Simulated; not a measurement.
Computed with an electronic-structure code on PBE0-D4/def2-TZVP structures; ΔE is electronic, products minus reactants. CBS: MP2 limit from def2 TZ/QZ plus the TZ coupled-cluster correction, frozen cores. Elements past krypton have def2 core potentials. For I outer-core shells are correlated without core-valence functions, which leaves a few kJ/mol of doubt a bond. Each species was taken in one conformer, which may not be the lowest. Close contacts that the SMILES don't draw, and that count in the energies: S···B 2.43 Å in `CB(F)C(O)S`.

Reaction (redistribution): `F[SiH2]I` + `CB(F)C(O)S` → `OC(S)[SiH2]F` + `CB(F)I`

```json
{"level": "MP2/def2-TZVPP", "ΔE (kcal/mol)": "5.7"}
{"level": "HF/CBS(def2)", "ΔE (kcal/mol)": "5.7"}
```

(1) What does CCSD(T)/CBS give? (Estimate.)

Largest T1 diagnostic among the species: 0.013.

Answers

(1) Computed: +6.4 kcal/mol. The listed levels differ from it by -0.7, -0.7 kcal/mol.

CCSD(T)/CBS has its own doubt, a few kJ/mol and more with outer-core shells, so smaller differences from it don't rank the levels.

Wall times of runs on species here: PBE0-D4/def2-TZVP vibrational analysis (2 runs), 22 s to 2.4 min each. They ran on 2 threads (processor not recorded). Development build of the program.
